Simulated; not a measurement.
Start from `CC[O][InH2]` and change one atom or group to get `BOCC`.

PBE0-D4/def2-TZVP geometries, multiplicity 1. Each molecule was computed in one conformer, which needn't be the lowest.

Elements past krypton have def2 core potentials.

| property | `CC[O][InH2]` |
| --- | --- |
| ideal-gas entropy at 298 K and 1 bar (rigid rotor, harmonic PBE0-D4/def2-TZVP) / J/(mol·K) | 352 |
| HOMO energy (ωB97M-V/def2-TZVPP) / eV | -9.60 |
| HOMO energy (B3LYP/def2-TZVPP) / eV | -7.03 |
| size of the dipole moment (ωB97M-V/def2-TZVPP) / D | 1.54 |
| LUMO energy (PBE0/def2-TZVPP) / eV | -1.46 |
| LUMO energy (ωB97M-V/def2-TZVPP) / eV | -0.06 |

Task: What does the change do to each property? (Best estimate.)

Result: The calculation gave: 
```json
{"property": "ideal-gas entropy at 298 K and 1 bar (rigid rotor, harmonic PBE0-D4/def2-TZVP) / J/(mol·K)", "`BOCC`": "300", "shift": "-52"}
{"property": "HOMO energy (ωB97M-V/def2-TZVPP) / eV", "`BOCC`": "-10.89", "shift": "-1.29"}
{"property": "HOMO energy (B3LYP/def2-TZVPP) / eV", "`BOCC`": "-8.33", "shift": "-1.30"}
{"property": "size of the dipole moment (ωB97M-V/def2-TZVPP) / D", "`BOCC`": "1.78", "shift": "0.24"}
{"property": "LUMO energy (PBE0/def2-TZVPP) / eV", "`BOCC`": "-0.32", "shift": "1.14"}
{"property": "LUMO energy (ωB97M-V/def2-TZVPP) / eV", "`BOCC`": "1.51", "shift": "1.57"}
```

With PBE0 the HOMO falls by 1.29 eV and the LUMO rises by 1.14 eV, so the gap widens by about 2.43 eV. PBE moves the HOMO by -1.17 eV and ωB97M-V by -1.29 eV. Dipoles are sizes alone; their direction can turn. Modes under 60 cm⁻¹, often nearly free rotors, make the harmonic entropy too high.

B3LYP here is the variant with VWN-RPA as its local correlation; programs differ in this.

Positive LUMOs are unbound, so they and the gaps depend on the basis.

Wall-clock times of runs on species here (11 atoms): PBE0-D4/def2-TZVPP single point (2 runs), 1.7 to 4.4 s each; B97M-V/def2-TZVPP single point (2 runs), 6.5 to 12 s each; wB97M-V/def2-TZVPP single point (2 runs), 6.5 to 17 s each; PBE0-D4/def2-TZVP relaxation (2 runs), 19 to 29 s each; PBE0-D4/def2-TZVP vibrational analysis (2 runs), 76 s to 5.3 min each. They ran on 2 to 4 threads of Arm Neoverse V1 (where recorded). Some hosts were shared with other jobs. The program was a development build.
